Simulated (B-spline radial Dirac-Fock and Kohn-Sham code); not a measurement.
**No⁶²⁺: scattering cross sections and density moments**

System: No⁶²⁺, configuration [Kr] 4d4.

Level of theory: Dirac-Fock orbitals of the configuration average with a finite nucleus; a radial B-spline solver.

```
Sum of ⟨r⟩                          : 5.763 bohr
Sum of ⟨r²⟩                         : 1.286 bohr²
Sum of ⟨1/r⟩                        : 822.77 per bohr
Langevin diamagnetic susceptibility : -1.02 × 10⁻⁶ cm³/mol
Lamb shielding (α²/3)Σ⟨1/r⟩         : 14600 ppm
```

Coherent scattering is the Thomson cross section weighted by f₀², without anomalous dispersion; incoherent scattering is Klein-Nishina weighted by S. The Lamb formula is the non-relativistic shielding expression. Electron correlation is left out. A dash stands where the photon energy is too low for the impulse approximation behind that column.

| hν (keV) | coherent (b) | incoherent (b) | incoherent per electron (b) |
| --- | --- | --- | --- |
| 5 | 1025 | – | – |
| 17.4793 | 722.9 | – | – |
| 20 | 659.2 | – | – |
| 30 | 460.9 | 6.597 | 0.165 |
| 50 | 258.6 | 9.643 | 0.241 |
| 100 | 95.53 | 12.61 | 0.315 |
| 200 | 31.10 | 13.10 | 0.328 |
| 1000 | 1.678 | 8.176 | 0.204 |

Incoherent scattering overtakes coherent scattering between 200 and 1000 keV.

Values without a named source are computed, but for edge energies of neutral atoms, which are taken from tables.
